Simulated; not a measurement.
## Nudged elastic band run: Sn₄H₄CSe₈

Input file:

```yaml
crystal:
  lattice:
    - [7.74, 0.0, 0.0]
    - [-3.87, 6.703037, 0.0]
    - [0.0, 0.0, 13.9]
  atoms:
    - { symbol: Sn, position: [-0.00182221, -0.00157687, 0.13732536] }
    - { symbol: Se, position: [0.33167922, 0.16524341, 0.24944781] }
    - { symbol: Se, position: [0.16468809, 0.3315882, 0.02510123] }
    - { symbol: Sn, position: [-0.00177325, 0.49837582, 0.1373222] }
    - { symbol: Se, position: [0.33159207, 0.66496912, 0.24945307] }
    - { symbol: Se, position: [0.16491402, 0.83178013, 0.02518024] }
    - { symbol: Sn, position: [0.49826412, -0.00154498, 0.13731399] }
    - { symbol: Se, position: [0.83150782, 0.16505894, 0.2495753] }
    - { symbol: Se, position: [0.66504984, 0.33174662, 0.02509669] }
    - { symbol: Sn, position: [0.49823336, 0.4984351, 0.13722863] }
    - { symbol: Se, position: [0.83145047, 0.66506794, 0.24944822] }
    - { symbol: Se, position: [0.66493436, 0.8319191, 0.02509] }
    - { symbol: C, position: [0.15931167, 0.82692669, 0.50517975] }
    - { symbol: H, position: [0.30758626, 0.92235528, 0.47375837] }
    - { symbol: H, position: [0.05871293, 0.8811443, 0.482839] }
    - { symbol: H, position: [0.09995565, 0.6729703, 0.48005462] }
    - { symbol: H, position: [0.17104268, 0.8312616, 0.58396653] }
basis:
  ecutwfc: 420.0
kpoints:
  mp_grid: { grid: [2, 2, 1] }
hamiltonian:
  xc: pbesol
scf:
  occupations: { method: gaussian, width: 0.05 }
  lower_state_search: "off"
neb:
  images: 5
  f_tol: 0.05
  initial_path: idpp
  max_iterations: 44
  final_atoms:
    - { symbol: Sn, position: [-0.02274205, -0.08460319, 0.13630276] }
    - { symbol: Se, position: [0.32153179, 0.08485254, 0.25749187] }
    - { symbol: Se, position: [0.13432476, 0.26190666, 0.03243445] }
    - { symbol: Sn, position: [-0.03691098, 0.41596311, 0.14926433] }
    - { symbol: Se, position: [0.29969507, 0.5832194, 0.26109065] }
    - { symbol: Se, position: [0.12616143, 0.7410958, 0.02738987] }
    - { symbol: Sn, position: [0.46736478, -0.11536621, 0.12939404] }
    - { symbol: Se, position: [0.78918673, 0.08407788, 0.26707223] }
    - { symbol: Se, position: [0.62459599, 0.24017873, 0.03925396] }
    - { symbol: Sn, position: [0.47379531, 0.43344703, 0.14365507] }
    - { symbol: Se, position: [0.8041374, 0.59519623, 0.25879579] }
    - { symbol: Se, position: [0.65125578, 0.7462149, 0.02139259] }
    - { symbol: C, position: [0.20665636, 1.03598819, 0.3868182] }
    - { symbol: H, position: [0.61388397, 1.12950906, 0.28678304] }
    - { symbol: H, position: [0.04556274, 0.97823554, 0.37918243] }
    - { symbol: H, position: [0.23617859, 0.92562962, 0.42103044] }
    - { symbol: H, position: [0.27912933, 1.17833673, 0.42566989] }
  order_check: true
```

Launched with:

```bash
$ dft run input.yaml --threads 2 --pin off --max-ram 5120MiB --backend cpu --events-out ev --progress --plain --runs-dir out
```

Output, in part (warnings, iteration lines):

```
NEB end point (image 0): max|allowed force component| = 7.757e-3 eV/Å (the criterion of neb.relax_end_points is 1.000e-2)
NEB iter   1: max|band force component| = 3.270e0 eV/Å  barrier→ = 4.8693 eV  barrier← = 3.3751 eV  Δτ_max = 0.2000 Å  (65 SCF iters)
NEB iter   2: max|band force component| = 3.728e0 eV/Å  barrier→ = 4.2156 eV  barrier← = 2.7215 eV  Δτ_max = 0.2000 Å  (50 SCF iters)
NEB iter   3: max|band force component| = 2.813e0 eV/Å  barrier→ = 3.3174 eV  barrier← = 1.8233 eV  Δτ_max = 0.2000 Å  (48 SCF iters)
NEB iter   4: max|band force component| = 8.635e0 eV/Å  barrier→ = 2.6801 eV  barrier← = 1.1859 eV  Δτ_max = 0.1023 Å  (46 SCF iters)
NEB iter   5: max|band force component| = 2.540e0 eV/Å  barrier→ = 2.3765 eV  barrier← = 0.8823 eV  Δτ_max = 0.2000 Å  (42 SCF iters)
NEB iter   6: max|band force component| = 1.596e0 eV/Å  barrier→ = 1.9825 eV  barrier← = 0.4884 eV  Δτ_max = 0.2000 Å  (43 SCF iters)
NEB iter   7: max|band force component| = 6.773e0 eV/Å  barrier→ = 2.3691 eV  barrier← = 0.8750 eV  Δτ_max = 0.0998 Å  (40 SCF iters)
NEB iter   8: max|band force component| = 2.542e0 eV/Å  barrier→ = 1.8509 eV  barrier← = 0.3567 eV  Δτ_max = 0.1990 Å  (39 SCF iters)
[... lines left out ...]
NEB iter  19: max|band force component| = 1.209e-1 eV/Å  barrier→ = 2.9314 eV  barrier← = 1.4372 eV  CI = image 3  Δτ_max = 0.0501 Å  (36 SCF iters)
NEB iter  20: max|band force component| = 7.619e-2 eV/Å  barrier→ = 2.9297 eV  barrier← = 1.4355 eV  CI = image 3  Δτ_max = 0.0500 Å  (34 SCF iters)
NEB iter  21: max|band force component| = 6.095e-2 eV/Å  barrier→ = 2.9286 eV  barrier← = 1.4345 eV  CI = image 3  Δτ_max = 0.0504 Å  (34 SCF iters)
```

The forces met the threshold. Neighbouring images differ by up to 2.9 eV, so the band resolves the path poorly. By the program's own check the climbing image is of a kind that is not told: the force calls were inconclusive, a negative curvature could not be distinguished from the path's own, the only one lies far off the path, or fixed occupations may fill a level only in part (lowest curvatures found: -8.51 and 0.06 eV/Å²). Limits of this set-up: coarse k mesh, slab without dipole correction, no dispersion correction for a molecule that may bind weakly, a typed lattice constant that wasn't relaxed here.

Final band (atoms are numbered from 1 in the order of the input):

| image | path coordinate (Å) | energy (eV) | C13–H14 (Å) | Se2–C13 (Å) | Se8–H14 (Å) |
| --- | --- | --- | --- | --- | --- |
| 0 | 0.00 | 0.00 | 1.10 | 4.22 | 4.70 |
| 1 | 1.88 | 0.00 | 1.10 | 4.06 | 4.11 |
| 2 | 3.76 | 0.06 | 1.10 | 3.34 | 3.26 |
| 3 | 5.64 | 2.93 | 1.58 | 2.28 | 2.80 |
| 4 | 7.17 | 1.60 | 2.58 | 1.95 | 2.71 |
| 5 | 8.71 | 1.51 | 3.10 | 1.96 | 1.57 |
| 6 | 10.24 | 1.49 | 3.18 | 1.96 | 1.59 |

The run took 33 min on 2 threads of Arm Neoverse V1, on a shared host, peak memory 2.3 GiB.
